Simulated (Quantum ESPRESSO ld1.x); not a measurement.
Values are calculated unless marked as measured or tabulated.
Question: These are the eigenvalues of the occupied orbitals of an atom or ion with whole-number occupations (eV). Level of theory: Dirac Kohn-Sham, relativistic LDA (MacDonald-Vosko exchange, VWN5 correlation), spin-unpolarised, spherical densities, point nucleus (ld1.x of Quantum ESPRESSO 7.5).

1s1/2: -149764.489
2s1/2: -32780.840
2p1/2: -31862.239
2p3/2: -25771.288
3s1/2: -11730.042
3p1/2: -11334.007
3p3/2: -9830.756
3d3/2: -9266.145
3d5/2: -8972.189
4s1/2: -5816.296
4p1/2: -5641.517

Which element is it, and in what charge state? The configuration may be excited. Open shells, if any, fill j = l - 1/2 first.

Answer: Z = 101, mendelevium, charge +70: Md70+ in [Ar] 3d10 4s2 4p1. The list shows which subshells hold electrons but not how many an open one holds; the 1s level, -5503.7 hartree, gives Z - s = 104.9 by -(Z - s)^2/2, which with screening and relativity narrows Z to a few neighbours, and the depths of the outer levels then fix element, charge and occupations together.

The run behind this needed 0.61 s (wall time) on one thread of Intel Xeon at 2.6 GHz. The host was shared, so the time is rough.
